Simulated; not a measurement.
Values are calculated unless marked as measured or tabulated.
Ar2+, 16 electrons, occupied as [Ne] 3s2 3p4.

Level of theory: non-relativistic Kohn-Sham, PBE, spin-polarised, spherical densities, point nucleus; open shells are filled with parallel spins first (a radial shooting solver on a logarithmic mesh with Libxc functionals).

Energy parts (eV):
part                      energy
total                 -14306.306
kinetic                14291.365
electron-nucleus      -33604.140
Hartree                 5818.941
exchange-correlation    -812.472

Orbitals (lengths in bohr, moments of r in powers of bohr):
orbital	occ.	eigenvalue (eV)	<r>
1s up	1	-3137.486	0.08621
1s down	1	-3137.033	0.08620
2s up	1	-324.7757	0.4160
2s down	1	-324.3733	0.4159
2p up	3	-260.0049	0.3769
2p down	3	-259.4245	0.3769
3s up	1	-51.3908	1.331
3s down	1	-48.7650	1.339
3p up	3	-36.4720	1.459
3p down	1	-33.9893	1.480

The highest occupied level is 3p down at -33.989 eV. The spin density at the nucleus is -0.1127 e/bohr^3 (1s -0.3178, 2s 0.1318, 3s 0.0733), a Fermi contact field of -5.91 T. Summed over all electrons, <r^2> = 15.62 bohr^2, which gives a Langevin (diamagnetic) susceptibility term of -12.4 x 10^-6 cm^3/mol. Spin moment in Bohr magnetons: 2. For comparison, the ionisation energy in NIST's Atomic Spectra Database is 40.74 eV (semi-empirical). In exact Kohn-Sham theory the highest level is minus the ionisation energy, but local and semilocal functionals leave it too shallow, through self-interaction and a potential that decays too fast; potentials with the right tail come closer.

Timing: the calculation behind this needed 0.14 s (wall time) on one thread (processor not recorded).
